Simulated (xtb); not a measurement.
Species: butyl(trichloro)silane, C$_{4}$H$_{9}$Cl$_{3}$Si (charge 0, singlet). SMILES: CCCC[Si](Cl)(Cl)Cl

Atoms: C1, C2, C3, C4, Si5, Cl6, Cl7, Cl8, H9, H10, H11, H12, H13, H14, H15, H16, H17. Bonds: C1-C2, C1-H9, C1-H10, C1-H11, C2-C3, C2-H12, C2-H13, C3-C4, C3-H14, C3-H15, C4-Si5, C4-H16, C4-H17, Si5-Cl6, Si5-Cl7, Si5-Cl8.

Optimised bond lengths (Å) and angles (degrees) at several levels: GFN-FF with xtb; GFN1-xTB with xtb; GFN2-xTB with xtb.

| coordinate | GFN-FF | GFN1-xTB | GFN2-xTB |
|---|---|---|---|
| C1-C2 | 1.520 | 1.528 | 1.524 |
| C1-H9 | 1.091 | 1.091 | 1.088 |
| C1-H10 | 1.092 | 1.091 | 1.087 |
| C2-C3 | 1.530 | 1.532 | 1.527 |
| C2-H12 | 1.098 | 1.095 | 1.092 |
| C3-C4 | 1.514 | 1.545 | 1.532 |
| C3-H14 | 1.097 | 1.096 | 1.092 |
| C4-Si5 | 1.875 | 1.933 | 1.906 |
| C2-C1-H9 | 111.2 | 110.5 | 110.6 |
| C2-C1-H10 | 112.1 | 110.3 | 110.6 |
| H9-C1-H10 | 107.5 | 108.5 | 108.4 |
| H9-C1-H11 | 107.1 | 108.5 | 108.3 |
| C1-C2-C3 | 112.8 | 111.4 | 111.7 |
